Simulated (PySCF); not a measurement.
Al2(mu-H)2(F)4 (Al2F4H2), SMILES [F][AlH][F].[AlH]([F])[F] (of the two monomers; the molecule is their bridged dimer), neutral, multiplicity 1.

Geometry: B3LYP-D3(BJ)/def2-SVP. The isomer is the one that the SMILES or the coordinates give; other isomers of the formula were not compared.

The numbers are results of TDA-PBE/def2-SVPD (PySCF 2.14.0), not measurements.

Vertical excitations.  State labels are in the subgroup D2h.

| state | symmetry | energy (eV) | λ (nm) | f | main pairs |
|---|---|---|---|---|---|
| S1 | B2g | 6.51 | 190 | 0.000 | HOMO→LUMO 99 % |
| S2 | B2u | 7.19 | 173 | 0.006 | HOMO−1→LUMO 100 % |
| S3 | B3g | 7.32 | 169 | 0.000 | HOMO−2→LUMO 99 % |
| S4 | B1g | 7.34 | 169 | 0.000 | HOMO−3→LUMO 100 % |
| S5 | Au | 7.37 | 168 | 0.000 | HOMO−5→LUMO 100 % |
| S6 | B1u | 7.44 | 167 | 0.074 | HOMO−4→LUMO 94 % |
| S7 | B1g | 7.58 | 164 | 0.000 | HOMO→LUMO+1 99 % |
| S8 | Ag | 7.65 | 162 | 0.000 | HOMO−6→LUMO 99 % |
| S9 | B3u | 7.73 | 160 | 0.023 | HOMO−7→LUMO 92 % |
| S10 | B3u | 7.87 | 158 | 0.064 | HOMO→LUMO+2 91 % |
| T1 | B2g | 6.00 | 207 | 0 | HOMO→LUMO 98 % |
| T2 | B2u | 7.03 | 176 | 0 | HOMO−1→LUMO 100 % |
| T3 | B3g | 7.15 | 173 | 0 | HOMO−2→LUMO 100 % |
| T4 | B1u | 7.15 | 173 | 0 | HOMO−4→LUMO 96 % |
Triplets are in the Tamm–Dancoff approximation.
